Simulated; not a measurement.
C$_{2}$H$_{3}$ClSSi, SMILES `Cl[SiH2]C1=CS1`. Total charge 0; spin multiplicity 1.

```xyz
8

Cl   -2.622    0.406    0.130
Si   -0.706    1.017   -0.258
C     0.436   -0.364    0.074
C     0.878   -1.521    0.403
S     2.322   -0.572   -0.047
H    -0.366    2.148    0.632
H    -0.596    1.402   -1.681
H     0.653   -2.517    0.746
```

(1) List the harmonic frequencies (cm⁻¹, unscaled) at PBE0-D4/def2-TZVP. (Estimate.)

(2) Is this a minimum?

(3) Give the ideal-gas thermochemistry at 298.15 K and 1 bar (rigid rotor, harmonic oscillator; point group Cs, symmetry number 1).

Answers

(1) The program gave: 58, 77, 188, 205, 434, 556, 596, 672, 705, 713, 770, 855, 944, 983, 1826, 2258, 2264, 3300.

(2) Yes, all 18 modes are real.

(3) Zero-point energy 104.1 kJ/mol; H(298) − E = 124.3 kJ/mol; entropy 354.0 J/(mol·K), of which translation 168.8, rotation 117.2, vibration 67.9; G(298) − E = 18.8 kJ/mol. Modes under 100 cm⁻¹ are hindered rotations or soft bends, so the harmonic entropy is rough.

Wall-clock times of runs on this molecule (8 atoms): PBE0-D4/def2-TZVP relaxation, 69 s; PBE0-D4/def2-TZVP vibrational analysis, 3.8 min. They ran on 2 threads of Arm Neoverse V1. The hosts were shared, so the times are rough. The program was a development build.
